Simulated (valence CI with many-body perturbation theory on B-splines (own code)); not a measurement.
## Ra LV: calculated level list

Level of theory: valence CI with perturbative core correlation (CI+MBPT): six valence electrons over a frozen Dirac-Fock core [Ar] 3d10, radial functions for each j: 9 s, 9 p, 8 d, 6 f, 3 g, 1 h, with the one-electron correlation potential Σ1 (screened to all orders), the two-electron term Σ2, the three-electron term Σ3, Breit, model QED; selected single and double excitations, second order for the rest, scaled by the run's own slope (own B-spline code, finite nucleus).

No measured spectrum was set against this ion. As an estimate, large intervals hold to a few tenths of a per cent, small ones and those within an open d or f shell to about a per cent. Among the levels kept, up to 640 cm⁻¹ of a level comes from second order outside the variational space, and about a tenth of that is noise between levels of different J, which matters for small intervals.

Levels 1 to 45 of 47, with energies above the lowest level, (4s^2 4p1/2^2 4p3/2^2) J=2. "Leading %" is the weight of the configuration and term that name the level; weights of strongly mixed levels are sums over their largest components and can fall short, and the name can then belong to a minority configuration. In the jj column 3d3/2^4 stands for four electrons in 3d with j = 3/2.

```
No.  Configuration  Term  J  E (× 10³ cm⁻¹)  Leading %      g   Second component                       Leading jj
  1         4s²4p⁴    ³P  2            0.00         68  1.334     32 % 4s²4p⁴ ¹D      4s^2 4p1/2^2 4p3/2^2 (99 %)
  2         4s²4p⁴    ¹S  0           92.30         64            35 % 4s²4p⁴ ³P      4s^2 4p1/2^2 4p3/2^2 (99 %)
  3       4s²4p³4d   ³D°  2          1649.6         32  1.046  20 % 4s²4p³4d ³F°  4s^2 4p1/2^2 4p3/2 4d3/2 (99 %)
  4       4s²4p³4d   ³P°  0          1680.7         63         26 % 4s²4p³4d ⁵D°  4s^2 4p1/2^2 4p3/2 4d3/2 (99 %)
  5       4s²4p³4d   ³D°  1          1687.7         33  1.108  28 % 4s²4p³4d ³P°  4s^2 4p1/2^2 4p3/2 4d3/2 (98 %)
  6       4s²4p³4d   ³F°  3          1691.9         28  1.089  21 % 4s²4p³4d ³G°  4s^2 4p1/2^2 4p3/2 4d3/2 (98 %)
  7         4s²4p⁴    ³P  1          1916.9         99  1.494                           4s^2 4p1/2 4p3/2^3 (99 %)
  8         4s²4p⁴    ¹D  2          1961.8         68  1.151     32 % 4s²4p⁴ ³P        4s^2 4p1/2 4p3/2^3 (99 %)
  9       4s²4p³4d   ³F°  4          2068.7         50  1.253  25 % 4s²4p³4d ⁵D°  4s^2 4p1/2^2 4p3/2 4d5/2 (99 %)
 10       4s²4p³4d   ³D°  2          2107.9         33  1.238  22 % 4s²4p³4d ³P°  4s^2 4p1/2^2 4p3/2 4d5/2 (97 %)
 11       4s²4p³4d   ³D°  3          2215.5         43  1.206  17 % 4s²4p³4d ¹F°  4s^2 4p1/2^2 4p3/2 4d5/2 (96 %)
 12       4s²4p³4d   ³D°  1          2256.5         35  1.055  29 % 4s²4p³4d ³P°  4s^2 4p1/2^2 4p3/2 4d5/2 (98 %)
 13          4s4p⁵   ³P°  2          3063.1         92  1.482                           4s 4p1/2^2 4p3/2^3 (92 %)
 14          4s4p⁵   ¹P°  1          3192.3         52  1.176     34 % 4s4p⁵ ³P°        4s 4p1/2^2 4p3/2^3 (86 %)
 15      4s²4p²4d²    ³F  2          3331.5         40  0.764  23 % 4s²4p²4d² ⁵G      4s^2 4p1/2^2 4d3/2^2 (98 %)
 16      4s²4p²4d²    ³P  0          3427.0         58         27 % 4s²4p²4d² ⁵D      4s^2 4p1/2^2 4d3/2^2 (98 %)
 17       4s²4p³4d   ³F°  2          3519.4         44  1.032  29 % 4s²4p³4d ⁵D°  4s^2 4p1/2 4p3/2^2 4d3/2 (98 %)
 18       4s²4p³4d   ³D°  1          3520.1         44  1.005  42 % 4s²4p³4d ⁵D°  4s^2 4p1/2 4p3/2^2 4d3/2 (97 %)
 19       4s²4p³4d   ⁵D°  0          3526.4         54         25 % 4s²4p³4d ¹S°  4s^2 4p1/2 4p3/2^2 4d3/2 (98 %)
 20       4s²4p³4d   ³G°  3          3559.7         34  1.075  29 % 4s²4p³4d ³F°  4s^2 4p1/2 4p3/2^2 4d3/2 (97 %)
 21       4s²4p³4d   ³G°  4          3599.2         50  1.048  37 % 4s²4p³4d ¹G°  4s^2 4p1/2 4p3/2^2 4d3/2 (99 %)
 22       4s²4p³4d   ³F°  2          3658.2         66  0.808  22 % 4s²4p³4d ¹D°  4s^2 4p1/2 4p3/2^2 4d3/2 (97 %)
 23       4s²4p³4d   ³D°  3          3745.3         40  1.182  24 % 4s²4p³4d ¹F°  4s^2 4p1/2 4p3/2^2 4d3/2 (96 %)
 24       4s²4p³4d   ³P°  2          3759.4         35  1.257  28 % 4s²4p³4d ³D°  4s^2 4p1/2 4p3/2^2 4d3/2 (93 %)
 25       4s²4p³4d   ³S°  1          3774.1         36  1.529  36 % 4s²4p³4d ³P°  4s^2 4p1/2 4p3/2^2 4d3/2 (91 %)
 26      4s²4p²4d²    ³F  3          3778.9         31  1.076  21 % 4s²4p²4d² ⁵G  4s^2 4p1/2^2 4d3/2 4d5/2 (93 %)
 27      4s²4p²4d²    ¹G  4          3808.5         20  1.044  18 % 4s²4p²4d² ³H  4s^2 4p1/2^2 4d3/2 4d5/2 (82 %)
 28      4s²4p²4d²    ³P  2          3820.8         20  1.149   9 % 4s²4p²4d² ¹D  4s^2 4p1/2^2 4d3/2 4d5/2 (93 %)
 29      4s²4p²4d²    ³P  1          3846.4         37  1.515  33 % 4s²4p²4d² ⁵D  4s^2 4p1/2^2 4d3/2 4d5/2 (97 %)
 30       4s²4p³4d   ³D°  1          3848.2         45  0.859  35 % 4s²4p³4d ¹P°  4s^2 4p1/2 4p3/2^2 4d3/2 (94 %)
 31         4s²4p⁴    ³P  0          3914.7         64            35 % 4s²4p⁴ ¹S              4s^2 4p3/2^4 (98 %)
 32       4s²4p³4d   ³D°  3          3922.5         53  1.308  25 % 4s²4p³4d ⁵D°  4s^2 4p1/2 4p3/2^2 4d5/2 (98 %)
 33       4s²4p³4d   ⁵D°  4          3924.3         53  1.301  21 % 4s²4p³4d ³G°  4s^2 4p1/2 4p3/2^2 4d5/2 (99 %)
 34       4s²4p³4f    ³F  3          3977.5         30  0.979   19 % 4s²4p³4f ³G  4s^2 4p1/2^2 4p3/2 4f5/2 (91 %)
 35       4s²4p³4d   ³F°  4          3984.4         70  1.178  27 % 4s²4p³4d ¹G°  4s^2 4p1/2 4p3/2^2 4d5/2 (99 %)
 36       4s²4p³4d   ³G°  5          4000.7         99  1.193                     4s^2 4p1/2 4p3/2^2 4d5/2 (99 %)
 37       4s²4p³4d   ³D°  1          4003.7         43  0.918  26 % 4s²4p³4d ¹P°  4s^2 4p1/2 4p3/2^2 4d5/2 (95 %)
 38       4s²4p³4d   ¹S°  0          4010.5         52         45 % 4s²4p³4d ³P°  4s^2 4p1/2 4p3/2^2 4d5/2 (96 %)
 39       4s²4p³4f    ³F  2          4014.2         35  0.928   21 % 4s²4p³4f ⁵F  4s^2 4p1/2^2 4p3/2 4f5/2 (93 %)
 40       4s²4p³4f    ³D  1          4033.5         56  0.475   25 % 4s²4p³4f ⁵F  4s^2 4p1/2^2 4p3/2 4f5/2 (97 %)
 41       4s²4p³4f    ³G  4          4050.7         25  1.124   20 % 4s²4p³4f ⁵F  4s^2 4p1/2^2 4p3/2 4f5/2 (60 %)
 42       4s²4p³4d   ³D°  2          4082.1         43  1.284  40 % 4s²4p³4d ³P°  4s^2 4p1/2 4p3/2^2 4d5/2 (99 %)
 43       4s²4p³4d   ¹F°  3          4116.2         36  1.118  32 % 4s²4p³4d ³F°  4s^2 4p1/2 4p3/2^2 4d5/2 (99 %)
 44       4s²4p³4f    ³F  4          4131.5         24  1.148   18 % 4s²4p³4f ¹G  4s^2 4p1/2^2 4p3/2 4f7/2 (48 %)
 45       4s²4p³4f    ³D  3          4132.3         32  1.158   16 % 4s²4p³4f ¹F  4s^2 4p1/2^2 4p3/2 4f7/2 (96 %)
```

The ionisation energy to 4s²4p³ ²P°3/2 of the next ion comes out as 3300.6 eV (NIST: 3298 ± 5 eV (theoretical)). All 47 levels together are meant to be complete up to 4161.0 × 10³ cm⁻¹.

Timing: the run behind this needed 15 min of wall time on one thread of Intel Xeon at 2.3 GHz. The host was shared with other jobs.
